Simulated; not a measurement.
The gradient vanishes at this geometry of SiCl2(OH)2 (point group Cs).

```xyz
7

Si    -0.1394     0.0000    -0.2823
O     -0.1455     0.0000     1.3597
H     -1.0077     0.0000     1.8034
O      1.4220     0.0000    -0.7639
H      2.0766     0.0000    -0.0475
Cl    -1.1030     1.6460    -1.0346
Cl    -1.1030    -1.6460    -1.0346
```
Charge 0, spin multiplicity 1.

Task: A frequency calculation with PBE-D3(BJ)/def2-TZVP, restricted as run follows. What does it show?

Result: First-order saddle, 161i cm⁻¹. Modes (cm⁻¹): 161i, 174, 187, 241, 264, 290, 291, 480, 590, 782, 810, 905 (the lowest ones). The lowest imaginary mode moves mainly H5, H3. Stepping along it and relaxing lowers the energy by 1.62 kJ/mol: the bonds are kept, in a shape that is tetrahedral (that point against this one: another conformation, Cl–Si–O–H torsions 44/67/76/175° against 60/121°), and the point group is then C1 (minimum). The finite-difference Hessian keeps the D3 coordination weights fixed. Another start of this set ends 1.01 kJ/mol lower than the final point (tetrahedral; that end against this one: another conformation, H–O–Si–O torsions 158° against 54/167°; C2).
